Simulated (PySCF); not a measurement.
PySCF input file for B(Cl)(OH)2(NH3) (BClH5NO2), SMILES N.ClB(O)O (of its parts, which are bonded in the computed structure), neutral, multiplicity 1, PBE/def2-TZVP. Geometry optimised at B3LYP-D3(BJ)/def2-SVP. The structure was generated by enumeration; whether it is a known compound was not checked. One conformer was computed; it need not be the lowest.

```python
import numpy as np
from pyscf import gto, scf, dft, lo
from pyscf.data import radii
from pyscf.prop.polarizability import rks as pol

mol = gto.M(
    atom='''
    B    -0.14651460   -0.40108532    0.04767151
    Cl   -0.04868022    1.51591513    0.22371145
    O     0.10239165   -1.03519091    1.28115159
    H     0.31459226   -0.38945465    1.96339386
    O    -1.22097677   -0.88229630   -0.71750337
    H    -1.98958311   -1.02410966   -0.15368422
    N     1.13983523   -0.68304842   -0.97058456
    H     1.28916777   -1.69249454   -1.05256482
    H     1.98836989   -0.23659429   -0.61849305
    H     0.92742404   -0.30124063   -1.89519788
    ''',
    basis='def2-TZVP',
    charge=0,
    spin=0,
    max_memory=1600,
    verbose=4,
)
mf = dft.RKS(mol, xc='pbe').density_fit(auxbasis='def2-universal-jkfit')
mf.grids.level = 3
mf.conv_tol = 1e-10
mf.max_cycle = 100
mf.kernel()
mf.analyze()

dm = mf.make_rdm1()
dma, dmb = (dm[0], dm[1]) if dm.ndim == 3 else (dm / 2, dm / 2)
S, Zs, sl = mol.intor('int1e_ovlp'), mol.atom_charges(), mol.aoslice_by_atom()[:, 2:]
def atom_sum(d, blocks=sl):
    return np.array([d[p0:p1].sum() for p0, p1 in blocks])
pop = {'Mulliken': (atom_sum(np.diag(dma @ S)), atom_sum(np.diag(dmb @ S)))}
for name, c in (('lowdin', lo.orth_ao(mol, 'lowdin', pre_orth_ao=None)), ('meta_lowdin', lo.orth_ao(mol, 'meta_lowdin'))):
    c = S @ c
    pop[name] = (atom_sum(np.diag(c.T @ dma @ c)), atom_sum(np.diag(c.T @ dmb @ c)))
orbo = mf.mo_coeff[:, mf.mo_occ > 0]
c = S @ lo.vec_lowdin(lo.iao.iao(mol, orbo), S)
ref = lo.iao.reference_mol(mol).aoslice_by_atom()[:, 2:]
pop['IAO'] = (atom_sum(np.diag(c.T @ dma @ c), ref), atom_sum(np.diag(c.T @ dmb @ c), ref))
for name, (a, b) in pop.items():
    print(name, 'charges', (Zs - a - b).round(4), 'spin', (a - b).round(4))
PS, RS = (dma + dmb) @ S, (dma - dmb) @ S
mayer = np.array([[(PS[a:b, c:d] * PS[c:d, a:b].T + RS[a:b, c:d] * RS[c:d, a:b].T).sum() for c, d in sl] for a, b in sl])
c = S @ lo.orth_ao(mol, 'lowdin', pre_orth_ao=None)
wa, wb = c.T @ dma @ c, c.T @ dmb @ c
wiberg = np.array([[2 * (wa[a:b, e:f]**2 + wb[a:b, e:f]**2).sum() for e, f in sl] for a, b in sl])
for i in range(mol.natm):
    for j in range(i):
        if max(mayer[i, j], wiberg[i, j]) > 0.1:
            print(f'bond order {mol.atom_symbol(j)}{j + 1}-{mol.atom_symbol(i)}{i + 1}: Mayer {mayer[i, j]:.3f}, Wiberg (Lowdin) {wiberg[i, j]:.3f}')
# multipoles about the centre of nuclear charge
Zn = np.array([gto.charge(mol.atom_pure_symbol(i)) for i in range(mol.natm)])
O = Zn @ mol.atom_coords() / Zn.sum()
R = mol.atom_coords() - O
with mol.with_common_orig(O):
    r, rr = mol.intor('int1e_r'), mol.intor('int1e_rr').reshape(3, 3, mol.nao, mol.nao)
dip = (Zs @ R - np.einsum('xij,ij->x', r, dma + dmb)) * 2.541746473
q2 = np.einsum('a,ax,ay->xy', Zs, R, R) - np.einsum('xyij,ij->xy', rr, dma + dmb)
quad = (1.5 * q2 - 0.5 * np.trace(q2) * np.eye(3)) * 1.3450342
print('dipole / D', dip.round(4), 'traceless quadrupole (Buckingham) / D A', quad.round(4))
# charges fitted to the electrostatic potential on shells of 1.4 to 2.0 van der Waals radii
rv = radii.VDW[Zn]
leb = dft.LebedevGrid.MakeAngularGrid(50)[:, :3]
pts = np.vstack([p for s in (1.4, 1.6, 1.8, 2.0) for i in range(mol.natm) for p in [mol.atom_coord(i) + s * rv[i] * leb]
                 for p in [p[(np.linalg.norm(p[:, None] - mol.atom_coords(), axis=2) >= s * rv - 1e-6).all(1)]]])
A = 1 / np.linalg.norm(pts[:, None] - mol.atom_coords(), axis=2)
V = A @ Zs - np.hstack([np.einsum('gij,ij->g', mol.intor('int1e_grids', grids=p), dma + dmb) for p in np.array_split(pts, 40)])
n = mol.natm
esp = np.linalg.solve(np.block([[A.T @ A, np.ones((n, 1))], [np.ones((1, n)), np.zeros((1, 1))]]), np.r_[A.T @ V, mol.charge])[:n]
print('ESP charges', esp.round(4))
p = pol.Polarizability(mf)
p.max_cycle_cphf = 60
try:
    alpha = p.polarizability()
except RuntimeError as err:
    print('polarisability failed:', err)
```

Program output:

```
[...]
MO #109 energy= 2.12724463764182   occ= 0
MO #110 energy= 2.1492795202456    occ= 0
MO #111 energy= 2.17200100674862   occ= 0
MO #112 energy= 2.18262360006059   occ= 0
MO #113 energy= 2.21693699590949   occ= 0
MO #114 energy= 2.22315986653426   occ= 0
MO #115 energy= 2.23959268531254   occ= 0
MO #116 energy= 2.26162544861227   occ= 0
MO #117 energy= 2.27996621152503   occ= 0
MO #118 energy= 2.33809088172192   occ= 0
MO #119 energy= 2.3423741427881    occ= 0
MO #120 energy= 2.38532487730459   occ= 0
MO #121 energy= 2.38829583504099   occ= 0
MO #122 energy= 2.40514876045481   occ= 0
MO #123 energy= 2.43113978177805   occ= 0
MO #124 energy= 2.49250970138075   occ= 0
MO #125 energy= 2.49581693714616   occ= 0
MO #126 energy= 2.53033964166115   occ= 0
MO #127 energy= 2.54960324438089   occ= 0
MO #128 energy= 2.62044751965251   occ= 0
MO #129 energy= 2.63494998360451   occ= 0
MO #130 energy= 2.65981559041162   occ= 0
MO #131 energy= 2.78679873131325   occ= 0
MO #132 energy= 2.80248480143009   occ= 0
MO #133 energy= 2.82530091228509   occ= 0
MO #134 energy= 2.86823031950332   occ= 0
MO #135 energy= 2.90789673242799   occ= 0
MO #136 energy= 2.93015599288898   occ= 0
MO #137 energy= 2.99647856936082   occ= 0
MO #138 energy= 3.06083531067601   occ= 0
MO #139 energy= 3.12550502790939   occ= 0
MO #140 energy= 3.19406637799383   occ= 0
MO #141 energy= 3.29641094947192   occ= 0
MO #142 energy= 3.31889154419391   occ= 0
MO #143 energy= 3.419017512        occ= 0
MO #144 energy= 3.63909368882474   occ= 0
MO #145 energy= 3.68695482969022   occ= 0
MO #146 energy= 3.85657826188589   occ= 0
MO #147 energy= 3.94636508433609   occ= 0
MO #148 energy= 4.23790725007657   occ= 0
MO #149 energy= 4.24657065205836   occ= 0
MO #150 energy= 4.34623139718432   occ= 0
MO #151 energy= 4.3610109010132    occ= 0
MO #152 energy= 4.62994451117095   occ= 0
MO #153 energy= 4.64610824495481   occ= 0
MO #154 energy= 4.83994113427412   occ= 0
MO #155 energy= 4.84798782762051   occ= 0
MO #156 energy= 4.88172726201176   occ= 0
MO #157 energy= 5.1096775090385    occ= 0
MO #158 energy= 5.14370342059809   occ= 0
MO #159 energy= 5.1701422456501    occ= 0
MO #160 energy= 5.18712521321924   occ= 0
MO #161 energy= 5.23104383003176   occ= 0
MO #162 energy= 5.2715778840948    occ= 0
MO #163 energy= 5.32386344589221   occ= 0
MO #164 energy= 5.34629166831022   occ= 0
MO #165 energy= 5.41809454908133   occ= 0
MO #166 energy= 5.47033375354846   occ= 0
MO #167 energy= 5.54100040495904   occ= 0
MO #168 energy= 5.61253557764875   occ= 0
MO #169 energy= 5.65442619716588   occ= 0
MO #170 energy= 5.73252006125711   occ= 0
MO #171 energy= 5.80595237163346   occ= 0
MO #172 energy= 6.12672331463954   occ= 0
MO #173 energy= 6.20999128387962   occ= 0
MO #174 energy= 6.34715618992137   occ= 0
MO #175 energy= 6.3722708953502    occ= 0
MO #176 energy= 6.54207613751947   occ= 0
MO #177 energy= 6.57400057519157   occ= 0
MO #178 energy= 6.64457222569879   occ= 0
MO #179 energy= 6.70747416158948   occ= 0
MO #180 energy= 6.71953283398714   occ= 0
MO #181 energy= 6.78639696372986   occ= 0
MO #182 energy= 6.9885849912225    occ= 0
MO #183 energy= 7.10491806286661   occ= 0
MO #184 energy= 10.6434753159405   occ= 0
MO #185 energy= 10.6458464338957   occ= 0
MO #186 energy= 11.1663741260823   occ= 0
MO #187 energy= 15.0654106450357   occ= 0
MO #188 energy= 24.8841643193343   occ= 0
MO #189 energy= 31.4250239586166   occ= 0
MO #190 energy= 43.1578190958059   occ= 0
MO #191 energy= 43.20709183884     occ= 0
 ** Mulliken pop on meta-lowdin orthogonal AOs  **
 ** Mulliken pop  **
pop of  0 B 1s            1.99954
pop of  0 B 2s            0.67750
pop of  0 B 3s            0.00649
pop of  0 B 4s            0.00046
pop of  0 B 5s            0.00093
pop of  0 B 2px           0.62971
pop of  0 B 2py           0.65612
pop of  0 B 2pz           0.62157
pop of  0 B 3px           0.01020
pop of  0 B 3py           0.01518
pop of  0 B 3pz           0.01360
pop of  0 B 4px           0.00136
pop of  0 B 4py           0.00117
pop of  0 B 4pz           0.00168
pop of  0 B 3dxy          0.00385
pop of  0 B 3dyz          0.00356
pop of  0 B 3dz^2         0.00276
pop of  0 B 3dxz          0.00569
pop of  0 B 3dx2-y2       0.00402
pop of  0 B 4dxy          0.00022
pop of  0 B 4dyz          0.00048
pop of  0 B 4dz^2         0.00052
pop of  0 B 4dxz          0.00032
pop of  0 B 4dx2-y2       0.00044
pop of  0 B 4f-3          0.00053
pop of  0 B 4f-2          0.00023
pop of  0 B 4f-1          0.00036
pop of  0 B 4f+0          0.00029
pop of  0 B 4f+1          0.00042
pop of  0 B 4f+2          0.00042
pop of  0 B 4f+3          0.00026
pop of  1 Cl 1s           1.99999
pop of  1 Cl 2s           1.99964
pop of  1 Cl 3s           1.87333
pop of  1 Cl 4s           0.00249
pop of  1 Cl 5s           0.00022
pop of  1 Cl 2px          1.99989
pop of  1 Cl 2py          1.99987
pop of  1 Cl 2pz          1.99989
pop of  1 Cl 3px          1.94624
pop of  1 Cl 3py          1.54979
pop of  1 Cl 3pz          1.94269
pop of  1 Cl 4px          0.00201
pop of  1 Cl 4py          0.00145
pop of  1 Cl 4pz          0.00166
pop of  1 Cl 5px          0.00015
pop of  1 Cl 5py          0.00030
pop of  1 Cl 5pz          0.00014
pop of  1 Cl 6px          0.00021
pop of  1 Cl 6py          0.00003
pop of  1 Cl 6pz          0.00019
pop of  1 Cl 3dxy         0.00162
pop of  1 Cl 3dyz         0.00212
pop of  1 Cl 3dz^2        0.00158
pop of  1 Cl 3dxz         0.00042
pop of  1 Cl 3dx2-y2      0.00487
pop of  1 Cl 4dxy         0.00022
pop of  1 Cl 4dyz         0.00021
pop of  1 Cl 4dz^2        0.00005
pop of  1 Cl 4dxz         0.00011
pop of  1 Cl 4dx2-y2      0.00012
pop of  1 Cl 4f-3         0.00028
pop of  1 Cl 4f-2         0.00004
pop of  1 Cl 4f-1         0.00016
pop of  1 Cl 4f+0         0.00005
pop of  1 Cl 4f+1         0.00001
pop of  1 Cl 4f+2         0.00009
pop of  1 Cl 4f+3         0.00010
pop of  2 O 1s            1.99993
pop of  2 O 2s            1.59203
pop of  2 O 3s            0.00377
pop of  2 O 4s            0.00115
pop of  2 O 5s            0.00006
pop of  2 O 2px           1.82995
pop of  2 O 2py           1.69523
pop of  2 O 2pz           1.43828
pop of  2 O 3px           0.00621
pop of  2 O 3py           0.00363
pop of  2 O 3pz           0.00487
pop of  2 O 4px           0.00010
pop of  2 O 4py           0.00042
pop of  2 O 4pz           0.00015
pop of  2 O 3dxy          0.00202
pop of  2 O 3dyz          0.00346
pop of  2 O 3dz^2         0.00109
pop of  2 O 3dxz          0.00055
pop of  2 O 3dx2-y2       0.00290
pop of  2 O 4dxy          0.00013
pop of  2 O 4dyz          0.00016
pop of  2 O 4dz^2         0.00018
pop of  2 O 4dxz          0.00010
pop of  2 O 4dx2-y2       0.00027
pop of  2 O 4f-3          0.00005
pop of  2 O 4f-2          0.00014
pop of  2 O 4f-1          0.00046
pop of  2 O 4f+0          0.00018
pop of  2 O 4f+1          0.00015
pop of  2 O 4f+2          0.00011
pop of  2 O 4f+3          0.00004
pop of  3 H 1s            0.63778
pop of  3 H 2s            0.00759
pop of  3 H 3s            0.00617
pop of  3 H 2px           0.00192
pop of  3 H 2py           0.00113
pop of  3 H 2pz           0.00075
pop of  4 O 1s            1.99993
pop of  4 O 2s            1.59016
pop of  4 O 3s            0.00413
pop of  4 O 4s            0.00121
pop of  4 O 5s            0.00006
pop of  4 O 2px           1.42925
pop of  4 O 2py           1.80942
pop of  4 O 2pz           1.72167
pop of  4 O 3px           0.00447
pop of  4 O 3py           0.00600
pop of  4 O 3pz           0.00389
pop of  4 O 4px           0.00020
pop of  4 O 4py           0.00013
pop of  4 O 4pz           0.00051
pop of  4 O 3dxy          0.00068
pop of  4 O 3dyz          0.00195
pop of  4 O 3dz^2         0.00201
pop of  4 O 3dxz          0.00352
pop of  4 O 3dx2-y2       0.00142
pop of  4 O 4dxy          0.00012
pop of  4 O 4dyz          0.00014
pop of  4 O 4dz^2         0.00017
pop of  4 O 4dxz          0.00015
pop of  4 O 4dx2-y2       0.00020
pop of  4 O 4f-3          0.00020
pop of  4 O 4f-2          0.00019
pop of  4 O 4f-1          0.00001
pop of  4 O 4f+0          0.00011
pop of  4 O 4f+1          0.00002
pop of  4 O 4f+2          0.00044
pop of  4 O 4f+3          0.00021
pop of  5 H 1s            0.63640
pop of  5 H 2s            0.00750
pop of  5 H 3s            0.00610
pop of  5 H 2px           0.00068
pop of  5 H 2py           0.00170
pop of  5 H 2pz           0.00112
pop of  6 N 1s            1.99989
pop of  6 N 2s            1.30502
pop of  6 N 3s            0.00153
pop of  6 N 4s            0.00219
pop of  6 N 5s            0.00013
pop of  6 N 2px           1.37949
pop of  6 N 2py           1.28255
pop of  6 N 2pz           1.35054
pop of  6 N 3px           0.00264
pop of  6 N 3py           0.00264
pop of  6 N 3pz           0.00235
pop of  6 N 4px           0.00073
pop of  6 N 4py           0.00090
pop of  6 N 4pz           0.00080
pop of  6 N 3dxy          0.00101
pop of  6 N 3dyz          0.00079
pop of  6 N 3dz^2         0.00201
pop of  6 N 3dxz          0.00052
pop of  6 N 3dx2-y2       0.00161
pop of  6 N 4dxy          0.00007
pop of  6 N 4dyz          0.00007
pop of  6 N 4dz^2         0.00018
pop of  6 N 4dxz          0.00007
pop of  6 N 4dx2-y2       0.00012
pop of  6 N 4f-3          0.00057
pop of  6 N 4f-2          0.00012
pop of  6 N 4f-1          0.00042
pop of  6 N 4f+0          0.00026
pop of  6 N 4f+1          0.00021
pop of  6 N 4f+2          0.00024
pop of  6 N 4f+3          0.00005
pop of  7 H 1s            0.72078
pop of  7 H 2s            0.00624
pop of  7 H 3s            0.00470
pop of  7 H 2px           0.00032
pop of  7 H 2py           0.00070
pop of  7 H 2pz           0.00026
pop of  8 H 1s            0.71798
pop of  8 H 2s            0.00650
pop of  8 H 3s            0.00478
pop of  8 H 2px           0.00052
pop of  8 H 2py           0.00034
pop of  8 H 2pz           0.00042
pop of  9 H 1s            0.71305
pop of  9 H 2s            0.00620
pop of  9 H 3s            0.00481
pop of  9 H 2px           0.00051
pop of  9 H 2py           0.00026
pop of  9 H 2pz           0.00058
 [note: PySCF takes these on meta-Lowdin orbitals]
 ** Mulliken atomic charges  **
charge of    0B =      0.34008
charge of    1Cl =     -0.33223
charge of    2O =     -0.58779
charge of    3H =      0.34466
charge of    4O =     -0.58258
charge of    5H =      0.34651
charge of    6N =     -0.33971
charge of    7H =      0.26700
charge of    8H =      0.26946
charge of    9H =      0.27460
Dipole moment(X, Y, Z, Debye):  3.16733, -2.03534, -1.74102
Mulliken charges [ 0.1513 -0.3377 -0.4404  0.3122 -0.4478  0.3193 -0.3994  0.278   0.2781
  0.2865] spin [0. 0. 0. 0. 0. 0. 0. 0. 0. 0.]
lowdin charges [-1.587   0.2578  0.1095  0.1904  0.119   0.2009  0.1198  0.1973  0.1923
  0.2001] spin [0. 0. 0. 0. 0. 0. 0. 0. 0. 0.]
meta_lowdin charges [ 0.3401 -0.3322 -0.5878  0.3447 -0.5826  0.3465 -0.3397  0.267   0.2695
  0.2746] spin [0. 0. 0. 0. 0. 0. 0. 0. 0. 0.]
IAO charges [ 0.4    -0.3286 -0.6276  0.3633 -0.6206  0.3654 -0.47    0.3026  0.3052
  0.3103] spin [0. 0. 0. 0. 0. 0. 0. 0. 0. 0.]
bond order B1-Cl2: Mayer 1.025, Wiberg (Lowdin) 1.694
bond order B1-O3: Mayer 1.311, Wiberg (Lowdin) 1.874
bond order B1-H4: Mayer 0.026, Wiberg (Lowdin) 0.144
bond order O3-H4: Mayer 0.873, Wiberg (Lowdin) 0.964
bond order B1-O5: Mayer 1.279, Wiberg (Lowdin) 1.884
bond order B1-H6: Mayer 0.022, Wiberg (Lowdin) 0.143
bond order O5-H6: Mayer 0.888, Wiberg (Lowdin) 0.959
bond order B1-N7: Mayer 0.617, Wiberg (Lowdin) 1.028
bond order N7-H8: Mayer 0.902, Wiberg (Lowdin) 0.901
bond order N7-H9: Mayer 0.907, Wiberg (Lowdin) 0.907
bond order N7-H10: Mayer 0.905, Wiberg (Lowdin) 0.901
dipole / D [ 3.1673 -2.0353 -1.741 ] traceless quadrupole (Buckingham) / D A [[  7.7497  -2.3361  -7.5526]
 [ -2.3361 -10.1093   3.9935]
 [ -7.5526   3.9935   2.3596]]
ESP charges [ 0.6478 -0.4    -0.687   0.3774 -0.6707  0.3944 -0.7879  0.3982  0.3452
  0.3827]
Isotropic polarizability 47.7746991169
Polarizability anisotropy 7.15149469938
```

Self-consistency was reached. The polarizabilities are in bohr³. The printed anisotropy is formed from the diagonal elements of the tensor alone, so it depends on the molecule's orientation; the off-diagonal elements (xy 0.03, xz −1.27, yz 1.99) make the rotationally invariant anisotropy larger.
